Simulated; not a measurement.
## Energy profile

The step: CH₆OSi ([CH3][SiH2][OH]) + HF → SiH₃OF ([OH][SiH2][F]) + CH₄; bonds formed: Si1–F7, C2–H6; bonds broken: Si1–C2, H6–F7 (atoms numbered as in the saddle structure below).

```
11
angstrom
Si -0.4790 0.6849 -0.2873
C 0.2847 -1.2713 -0.1478
H -0.5873 0.4652 -1.7561
H -1.8684 0.7458 0.2107
O 0.5086 1.9886 -0.3038
H 0.2186 -0.4836 0.9004
F 0.0257 0.4640 1.6467
H 0.6142 -1.9670 0.6382
H 1.1000 -1.1830 -0.8632
H -0.5923 -1.7277 -0.6080
H 0.7753 2.2842 0.5702
```

Electronic energies by CCSD(T) at an estimated basis limit (MP2 extrapolated from triple and quadruple zeta, plus CCSD(T) − MP2 in triple zeta), on PBE0-D4/def2-TZVP structures; CH$_{7}$FOSi, closed shell; no counterpoise correction. Computed with an electronic-structure code (basis: def2-TZVPP and def2-QZVPP); correlated methods freeze the cores. Extrapolation: Hartree–Fock as exp(−7.88 √X), correlation as X^−2.97.

(1) Give the profile in kJ/mol, counted from the separated reactants. (An estimate is asked for; the value comes from the calculation.)

No T1 diagnostic of these runs exceeds 0.012.

Answers

(1) Computed:
```tsv
point	kJ/mol
separated: CH$_{6}$OSi (linked as [CH3][SiH2][OH]; Si1, C2, H3, H4, O5, H8, H9, H10, H11; singlet) + HF (H6, F7; singlet)	0.0
start structure	-36.9
saddle	138.7
end structure	-158.6
separated: SiH$_{3}$OF (linked as [OH][SiH2][F]; Si1, H3, H4, O5, F7, H11; singlet) + CH$_{4}$ (C2, H6, H8, H9, H10; singlet)	-154.1
```

For scale, one of the runs: CCSD(T)/def2-TZVPP, 233 basis functions, launched by `dft run in.yaml --threads 4 --pin off --events-out ev --progress --plain --max-ram 9574MiB`. Time: 70 s of wall clock on 4 CPU threads of an Arm Neoverse V2; the host was shared. Peak host memory: 4.2 GiB.
